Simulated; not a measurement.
Two structures of CH9BO2, singlet, reached by relaxing down either side of one saddle point (PBE0-D4/def2-TZVP). Energies are electronic, without zero-point energy. Basis: def2-TZVPP and def2-QZVPP; cores frozen in the correlated methods. Extrapolation: Hartree–Fock as exp(−7.88 √X), correlation as X^−2.97. First:

```xyz
13
angstrom
B -0.6092 -0.6754 0.3947
C -0.1603 0.3430 1.5336
H 0.2905 -1.3965 -0.0357
H -1.6145 -1.3143 0.6087
H -0.1772 0.4535 -1.3835
O -1.0296 0.2471 -0.9153
H 1.5061 -0.4154 -1.0610
O 1.4481 0.2901 -1.7257
H -0.9700 1.0113 1.8429
H 0.6936 0.9744 1.2560
H 0.1485 -0.2159 2.4234
H -1.5709 -0.2847 -1.5071
H 2.0450 0.9829 -1.4310
```

Second:

B1  (-1.639, -1.544, -0.462)
C2  (1.046, 0.741, 1.635)
H3  (-0.805, -1.942, 0.295)
H4  (-2.679, -2.110, -0.650)
H5  (0.416, 0.410, -1.539)
O6  (-1.363, -0.393, -1.116)
H7  (1.512, -0.099, 1.119)
O8  (1.227, 0.809, -1.879)
H9  (0.089, 0.971, 1.167)
H10  (1.698, 1.614, 1.583)
H11  (0.886, 0.478, 2.679)
H12  (-2.052, -0.108, -1.723)
H13  (1.664, 1.173, -1.107)
(Å)

(1) Which bonds change from the first to the second?

(2) Give the saddle point's structure and its height above each. (To be estimated.)

T1 diagnostic: at most 0.011.

Answers

(1) CH₅B ([BH2][CH3]) + H₂O + H₂O → BH₃O ([BH2][OH]) + CH₄ + H₂O; bonds formed: C2–H7, H5–O8; dative contacts that become bonds: B1–O6; bonds broken: B1–C2, H5–O6, H7–O8.

(2) Computed: 33.71 kcal/mol above the first and 50.88 kcal/mol above the second (CCSD(T) at an estimated basis limit (MP2 extrapolated from triple and quadruple zeta, plus CCSD(T) − MP2 in triple zeta)).
```json
{"atom": "B1", "x (Å)": "-0.7425", "y (Å)": "-0.7131", "z (Å)": "0.1733"}
{"atom": "C2", "x (Å)": "0.2587", "y (Å)": "0.3307", "z (Å)": "1.2068"}
{"atom": "H3", "x (Å)": "-0.1485", "y (Å)": "-1.7584", "z (Å)": "0.0005"}
{"atom": "H4", "x (Å)": "-1.7315", "y (Å)": "-0.8202", "z (Å)": "0.8583"}
{"atom": "H5", "x (Å)": "0.2861", "y (Å)": "0.2194", "z (Å)": "-1.5390"}
{"atom": "O6", "x (Å)": "-1.0575", "y (Å)": "-0.0181", "z (Å)": "-1.1293"}
{"atom": "H7", "x (Å)": "0.8092", "y (Å)": "0.2050", "z (Å)": "-0.0401"}
{"atom": "O8", "x (Å)": "1.2814", "y (Å)": "0.3553", "z (Å)": "-1.2226"}
{"atom": "H9", "x (Å)": "-0.2887", "y (Å)": "1.2582", "z (Å)": "1.3705"}
{"atom": "H10", "x (Å)": "1.3328", "y (Å)": "0.5767", "z (Å)": "1.2822"}
{"atom": "H11", "x (Å)": "0.1279", "y (Å)": "-0.3446", "z (Å)": "2.0517"}
{"atom": "H12", "x (Å)": "-1.6438", "y (Å)": "-0.5688", "z (Å)": "-1.6504"}
{"atom": "H13", "x (Å)": "1.5163", "y (Å)": "1.2779", "z (Å)": "-1.3618"}
```

The step is the kind of ligand exchange by which a precursor binds to a hydroxyl group, or is hydrolysed, in atomic layer deposition of oxides.

Labels in which every atom is bracketed show which atoms are joined, not bond orders.

For scale, one of the runs: CCSD(T)/def2-TZVPP, 250 basis functions (an equivalent command: `dft run in.yaml --threads 4`). Hardware: 4 CPU threads, shared host. Wall time 35 s; peak host memory 6.1 GiB.
